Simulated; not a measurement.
The numbers below are computed, except where a source is named.
Valence configurations of Bk II (all share [Rn]). Code: a radial shooting solver on a logarithmic mesh with Libxc functionals. Model: non-relativistic Kohn-Sham, PBE, spin-polarised, spherical densities, point nucleus; open shells are filled with parallel spins first (spin-orbit coupling, left out, can overturn this in heavy ions); relativity is left out, which matters for an element this heavy. Energies are relative to 5f9 7s1; eigenvalues in eV for spin up.

valence      E (eV)  moment (Bohr magnetons)    e(5f)   e(6d)   e(7p)    e(7s)
5f9 7s1       0.000                        6  -18.238       -       -   -8.046
5f10         -4.823                        4  -10.956       -       -        -
5f8 7s2      10.500                        6  -26.047       -       -   -9.333
5f9 6d1       0.112                        6  -15.934  -6.642       -        -
5f8 7s1 7p1  12.706                        8  -26.832       -  -7.167  -10.219
5f9.5 7s0.5  -2.984                        5  -14.534       -       -   -7.088
5f8 7p2      15.745                        8  -27.731       -  -7.575        -
5f7 7s1 7p2  31.676                       10  -35.601       -  -8.560  -12.097
5f8 6d1 7s1   8.375                        8  -23.338  -9.685       -   -8.658
5f8 6d2       7.608                        8  -20.854  -8.051       -        -

NIST lists [Rn] 5f9 7s1 as the ground configuration; this level of theory puts 5f10 lower, by 4.823 eV. The energies are those of spherical high-spin densities, not of single terms. Relativity is left out, which favours d and f over s occupation in heavy atoms.

Run times: 10 timed runs behind this took 0.28 to 0.32 s of wall time each (median 0.3 s), on one thread (processor not recorded).
